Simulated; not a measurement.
All-electron atom: Ac IV in [Rn] (the NIST ground configuration).

All-electron calculation, scalar-relativistic Kohn-Sham, r2SCAN, spin-polarised, spherical densities, finite nucleus; meta-GGA in the generalised Kohn-Sham scheme; Fermi nuclear charge, rms radius 5.6697 fm. Program: a radial shooting solver on a logarithmic mesh with Libxc functionals.

Energy parts (Ry):
total: -51386.6048
kinetic: 59591.2658
electron-nucleus: -129216.5646
Hartree: 19127.9867
exchange-correlation: -889.2926

Orbitals (lengths in bohr, moments of r in powers of bohr; <r^-3> diverges for s and p1/2; r(max) is where P^2 peaks):
orbital  occ.  eigenvalue (Ry)  <r^-3>      <r^2>   <1/r>    r(max)
1s          2        -7874.329       -  0.0002873   115.7  0.008616
2s          2        -1457.608       -   0.004310   27.27   0.05078
2p          6        -1224.711   41320   0.003792   23.16   0.04302
3s          2        -365.7377       -    0.02757   10.09    0.1434
3p          6        -300.2608    9917    0.02924   8.917    0.1454
3d         10        -240.2618    1131    0.02433   8.295    0.1188
4s          2        -92.70190       -     0.1286   4.379    0.3203
4p          6        -71.20271    2555     0.1488   3.888    0.3406
4d         10        -48.41285   263.8     0.1637   3.508    0.3444
4f         14        -23.93680   57.58     0.1689   3.152    0.3027
5s          2        -21.21591       -     0.5727   1.934    0.6750
5p          6        -14.73750   566.6     0.7275   1.676    0.7484
5d         10         -7.60523   46.54      1.049   1.372    0.8556
6s          2         -4.63019       -      2.852  0.8187     1.467
6p          6         -3.06658   93.60      4.115  0.6687     1.737

The highest occupied level is 6p at -41.723 eV. The electron density at the nucleus is 5.308e+06 e/bohr^3 (large components only). For comparison, the ionisation energy in NIST's Atomic Spectra Database is 45 eV (semi-empirical). In exact Kohn-Sham theory the highest level is minus the ionisation energy, but local and semilocal functionals leave it too shallow, through self-interaction and a potential that decays too fast; potentials with the right tail come closer. The density falls to 0.001 e/bohr^3 at r = 3.68 bohr. Summed over all electrons, <r^2> = 52.05 bohr^2, which gives a Langevin (diamagnetic) susceptibility term of -41.2 x 10^-6 cm^3/mol.

Beside tabulated values, note that scalar-relativistic runs lack spin-orbit coupling.

Time and hardware: the run behind this took 0.29 s of wall time on one thread (processor not recorded).
